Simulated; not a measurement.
Species: Og. Configuration: [Rn] 5f14 6d10 7s2 7p6 (a chosen configuration; the ground configuration is not known). Calculated with a radial shooting solver on a logarithmic mesh with Libxc functionals: scalar-relativistic Kohn-Sham, RPBE, spin-polarised, spherical densities, point nucleus.

Local quantities along the radius. ELF = 1/(1 + alpha^2) is the electron localisation function; alpha = (tau - tau_W)/tau_unif compares the Pauli kinetic energy density with that of the uniform gas (summed over spins); r v_xc is r times the local exchange-correlation potential of spin up (hartree bohr); 4 pi r^2 rho is in e/bohr. tau is taken from the large components.

r (bohr),ELF,alpha,r v_xc,4 pi r^2 rho
0.001096,1.000,0.01794,-0.2525,110.5
0.001509,0.999,0.02667,-0.2891,137.5
0.002062,0.998,0.04183,-0.3303,163.7
0.002839,0.995,0.07228,-0.3754,185.8
0.003879,0.982,0.1366,-0.4178,196.5
0.005299,0.923,0.2884,-0.4527,191.9
0.007298,0.696,0.6606,-0.4753,173.5
0.00997,0.388,1.257,-0.4880,157.0
0.01373,0.358,1.339,-0.5432,166.5
0.01876,0.601,0.8144,-0.6862,209.7
0.02583,0.760,0.5612,-0.8253,250.7
0.03529,0.641,0.7491,-0.8791,235.7
0.04821,0.357,1.342,-0.8732,199.1
0.06639,0.527,0.9465,-1.064,227.8
0.0907,0.686,0.6763,-1.245,249.0
0.1249,0.389,1.254,-1.187,186.0
0.1706,0.528,0.9459,-1.383,190.5
0.235,0.672,0.6982,-1.528,175.2
0.321,0.307,1.504,-1.268,93.08
0.4386,0.598,0.8206,-1.507,88.60
0.604,0.549,0.9058,-1.506,65.19
0.8251,0.450,1.106,-1.363,36.24
1.136,0.557,0.8910,-1.326,21.76
1.552,0.460,1.084,-1.171,10.97
2.138,0.520,0.9605,-1.067,5.436
2.921,0.647,0.7388,-0.9659,2.550
3.99,0.502,0.9968,-0.6635,0.7647
5.495,0.131,2.577,-0.5733,0.1166
7.507,0.006,12.56,-0.2963,0.007749

On this mesh the ELF has minima near r = 0.012, 0.048, 0.15, 0.32, 0.71, 1.8 bohr, which separate the shells, and maxima near 0.026 (0.76), 0.091 (0.69), 0.20 (0.68), 0.51 (0.64), 1.1 (0.56), 2.9 (0.65).

Time and hardware: the calculation behind this took 0.43 s of wall time on one thread (processor not recorded).
